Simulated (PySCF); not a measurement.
C₄H₁₀As (SMILES CC(C)(C)[AsH]), doublet, geometry from GFN2-xTB; HF/6-31G (PySCF).

Here is a job for PySCF.
```python
from pyscf import gto, scf

mol = gto.Mole()
mol.atom = '''
    C    -0.65911619    1.09436403    1.46604525
    C    -0.60916152   -0.09829402    0.51516380
    C    -0.38792113   -1.37923427    1.31475682
    C    -1.92537686   -0.19577019   -0.25048770
    As    0.88882619    0.14725814   -0.81441919
    H    -1.47490778    0.98134445    2.18134341
    H    -0.81725212    2.02143534    0.91361389
    H     0.27335126    1.18144945    2.02371469
    H    -0.34948175   -2.24514678    0.65266427
    H    -1.19935885   -1.53196591    2.02762614
    H     0.54863950   -1.32948309    1.87014285
    H    -1.90795456   -1.04277883   -0.93747161
    H    -2.10028033    0.71144447   -0.83018107
    H    -2.76390177   -0.32954047    0.43357062
    H     1.94933619    0.19732951    0.26794118
'''
mol.basis = '6-31g'
mol.spin = 1
mol.verbose = 4
mol.build()

mf = scf.UHF(mol)
mf.kernel()
mf.analyze()
```

The log (banner, timings and long lists left out):

```
PySCF version 2.14.0

[INPUT] verbose = 4
[INPUT] num. atoms = 15
[INPUT] num. electrons = 67
[INPUT] charge = 0
[INPUT] spin (= nelec alpha-beta = 2S) = 1
[INPUT] symmetry False subgroup None
[INPUT] Mole.unit = angstrom
[INPUT] Symbol           X                Y                Z      unit          X                Y                Z       unit  Magmom
[...]
nuclear repulsion = 350.952626008144
number of shells = 51
number of NR pGTOs = 218
number of NR cGTOs = 83
basis = 6-31g
ecp = {}

******** <class 'pyscf.scf.uhf.UHF'> ********
method = UHF
initial guess = minao
damping factor = 0
level_shift factor = 0
DIIS = <class 'pyscf.scf.diis.CDIIS'>
diis_start_cycle = 1
diis_space = 8
diis_damp = 0
SCF conv_tol = 1e-09
SCF conv_tol_grad = None
SCF max_cycles = 50
direct_scf = True
direct_scf_tol = 1e-13
number electrons alpha = 34  beta = 33
Set gradient conv threshold to 3.16228e-05
init E= -2390.94232979393

cycle= 1 E= -2391.00793726815  delta_E= -0.0656  |g|= 0.237  |ddm|=  2.3
cycle= 2 E= -2391.05163918311  delta_E= -0.0437  |g|= 0.0903  |ddm|= 0.431
cycle= 3 E= -2391.05607323311  delta_E= -0.00443  |g|= 0.0356  |ddm|= 0.158
cycle= 4 E= -2391.05698757205  delta_E= -0.000914  |g|= 0.00636  |ddm|= 0.0681
cycle= 5 E= -2391.05706906167  delta_E= -8.15e-05  |g|= 0.00356  |ddm|= 0.0204
cycle= 6 E= -2391.05710005516  delta_E= -3.1e-05  |g|= 0.00227  |ddm|= 0.0114
cycle= 7 E= -2391.05711902636  delta_E= -1.9e-05  |g|= 0.00111  |ddm|= 0.0123
cycle= 8 E= -2391.05712453664  delta_E= -5.51e-06  |g|= 0.000437  |ddm|= 0.00866
cycle= 9 E= -2391.05712531566  delta_E= -7.79e-07  |g|= 0.000177  |ddm|= 0.00369
cycle= 10 E= -2391.05712540387  delta_E= -8.82e-08  |g|= 0.000105  |ddm|= 0.000891
cycle= 11 E= -2391.05712543879  delta_E= -3.49e-08  |g|= 5.77e-05  |ddm|= 0.000522
cycle= 12 E= -2391.05712545253  delta_E= -1.37e-08  |g|= 2.16e-05  |ddm|= 0.000436
cycle= 13 E= -2391.05712545418  delta_E= -1.65e-09  |g|= 8.96e-06  |ddm|= 0.000149
cycle= 14 E= -2391.0571254544  delta_E= -2.15e-10  |g|= 3.58e-06  |ddm|= 5.11e-05
Extra cycle  E= -2391.05712545443  delta_E= -2.73e-11  |g|= 2.41e-06  |ddm|= 1.01e-05
converged SCF energy = -2391.05712545443  <S^2> = 0.75989963  2S+1 = 2.0098753
**** SCF Summaries ****
Total Energy =                       -2391.057125454425659
Nuclear Repulsion Energy =             350.952626008143625
One-electron Energy =                -4024.299857844738654
Two-electron Energy =                 1282.290106382169370
Two-electron Coulomb Energy =         1388.080034476646915
DFT Exchange-Correlation Energy =     -105.789928094477546
**** MO energy ****
                             alpha | beta                alpha | beta
[...]
To work with the spin densities directly, `use mulliken_meta_spin()` only printing them here.

 ** Mulliken spin pop alpha/beta on meta-lowdin orthogonal AOs **
 ** Mulliken Spin Density (per AO)  **
spin_pop of  0 C 1s       -0.00000
spin_pop of  0 C 2s        0.00423
spin_pop of  0 C 3s        0.00003
spin_pop of  0 C 2px       0.00048
spin_pop of  0 C 2py       0.00297
spin_pop of  0 C 2pz       0.00491
spin_pop of  0 C 3px       0.00001
spin_pop of  0 C 3py      -0.00000
spin_pop of  0 C 3pz       0.00002
spin_pop of  1 C 1s        0.00000
spin_pop of  1 C 2s       -0.01131
spin_pop of  1 C 3s       -0.00005
spin_pop of  1 C 2px      -0.02943
spin_pop of  1 C 2py      -0.00764
spin_pop of  1 C 2pz      -0.02339
spin_pop of  1 C 3px       0.00019
spin_pop of  1 C 3py       0.00010
spin_pop of  1 C 3pz      -0.00001
spin_pop of  2 C 1s       -0.00000
spin_pop of  2 C 2s        0.00423
spin_pop of  2 C 3s        0.00003
spin_pop of  2 C 2px       0.00049
spin_pop of  2 C 2py       0.00361
spin_pop of  2 C 2pz       0.00426
spin_pop of  2 C 3px       0.00001
spin_pop of  2 C 3py       0.00000
spin_pop of  2 C 3pz       0.00002
spin_pop of  3 C 1s       -0.00000
spin_pop of  3 C 2s        0.00125
spin_pop of  3 C 3s        0.00001
spin_pop of  3 C 2px       0.00289
spin_pop of  3 C 2py       0.00169
spin_pop of  3 C 2pz       0.00160
spin_pop of  3 C 3px      -0.00000
spin_pop of  3 C 3py       0.00001
spin_pop of  3 C 3pz      -0.00001
spin_pop of  4 As 1s        0.00000
spin_pop of  4 As 2s        0.00000
spin_pop of  4 As 3s        0.00004
spin_pop of  4 As 4s        0.03274
spin_pop of  4 As 5s        0.00114
spin_pop of  4 As 2px       0.00000
spin_pop of  4 As 2py       0.00000
spin_pop of  4 As 2pz       0.00000
spin_pop of  4 As 3px       0.00000
spin_pop of  4 As 3py       0.00004
spin_pop of  4 As 3pz      -0.00000
spin_pop of  4 As 4px       0.07188
spin_pop of  4 As 4py       0.96908
spin_pop of  4 As 4pz       0.01915
spin_pop of  4 As 5px       0.00009
spin_pop of  4 As 5py       0.00032
spin_pop of  4 As 5pz       0.00026
spin_pop of  4 As 3dxy     -0.00002
spin_pop of  4 As 3dyz     -0.00001
spin_pop of  4 As 3dz^2    -0.00003
spin_pop of  4 As 3dxz     -0.00006
spin_pop of  4 As 3dx2-y2   -0.00010
spin_pop of  4 As 4dxy     -0.00002
spin_pop of  4 As 4dyz     -0.00001
spin_pop of  4 As 4dz^2     0.00001
spin_pop of  4 As 4dxz     -0.00003
spin_pop of  4 As 4dx2-y2   -0.00001
spin_pop of  5 H 1s        0.00194
spin_pop of  5 H 2s        0.00001
spin_pop of  6 H 1s       -0.00135
spin_pop of  6 H 2s        0.00006
spin_pop of  7 H 1s       -0.00104
spin_pop of  7 H 2s        0.00003
spin_pop of  8 H 1s       -0.00135
spin_pop of  8 H 2s        0.00006
spin_pop of  9 H 1s        0.00194
spin_pop of  9 H 2s        0.00001
spin_pop of  10 H 1s       -0.00104
spin_pop of  10 H 2s        0.00003
spin_pop of  11 H 1s       -0.00082
spin_pop of  11 H 2s        0.00000
spin_pop of  12 H 1s       -0.00082
spin_pop of  12 H 2s        0.00000
spin_pop of  13 H 1s       -0.00261
spin_pop of  13 H 2s       -0.00001
spin_pop of  14 H 1s       -0.05106
spin_pop of  14 H 2s        0.00035
 ** Mulliken Spin Density (per atom)  **
spin density of  0 C =      0.01265
spin density of  1 C =     -0.07153
spin density of  2 C =      0.01265
spin density of  3 C =      0.00744
spin density of  4 As =      1.09447
spin density of  5 H =      0.00195
spin density of  6 H =     -0.00129
spin density of  7 H =     -0.00101
spin density of  8 H =     -0.00129
spin density of  9 H =      0.00195
spin density of  10 H =     -0.00101
spin density of  11 H =     -0.00081
spin density of  12 H =     -0.00081
spin density of  13 H =     -0.00262
spin density of  14 H =     -0.05071
 ** Mulliken pop alpha/beta on meta-lowdin orthogonal AOs **
 ** Mulliken pop       alpha | beta **
In total            34.00000 | 33.00000
 ** Mulliken atomic charges   ( Nelec_alpha | Nelec_beta ) **
charge of  0C =     -0.29027  (     3.15146      3.13881 )
charge of  1C =     -0.07566  (     3.00206      3.07360 )
charge of  2C =     -0.29027  (     3.15146      3.13881 )
charge of  3C =     -0.28890  (     3.14817      3.14073 )
charge of  4As =      0.15330  (    16.97058     15.87612 )
charge of  5H =      0.09470  (     0.45362      0.45168 )
charge of  6H =      0.09414  (     0.45228      0.45358 )
charge of  7H =      0.09518  (     0.45191      0.45292 )
charge of  8H =      0.09414  (     0.45228      0.45358 )
charge of  9H =      0.09470  (     0.45362      0.45168 )
charge of  10H =      0.09518  (     0.45191      0.45292 )
charge of  11H =      0.09484  (     0.45217      0.45298 )
charge of  12H =      0.09484  (     0.45217      0.45298 )
charge of  13H =      0.09404  (     0.45167      0.45429 )
charge of  14H =     -0.05997  (     0.50463      0.55534 )
Dipole moment(X, Y, Z, Debye): -0.74814, -0.15499,  1.19308
```
